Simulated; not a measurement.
The gradient vanishes at this geometry of SnH3.

```xyz
4

Sn     0.0000     0.0000     0.0000
H      1.6830     0.0000     0.0000
H     -0.8415     1.4575     0.0000
H     -0.8415    -1.4575     0.0000
```
Charge 0, spin multiplicity 2.

Q: Minimum or saddle, according to PBE0-D3(BJ)/def2-TZVP with def2 ECPs, unrestricted?

A: First-order saddle, 685i cm⁻¹. Modes (cm⁻¹): 685i, 664, 664, 2004, 2029, 2029. The lowest imaginary mode moves mainly H2, H3, H4. Stepping along it and relaxing lowers the energy by 0.303 eV: the bonds are kept, in a shape that is pyramidal, angles summing to 329° (that point against this one: sorted bond angles differing by up to 10°), and the point group is then C3v (minimum). The finite-difference Hessian keeps the D3 coordination weights fixed. At the final point <S²> = 0.75. Spin–orbit coupling is left out, which matters for heavy atoms.
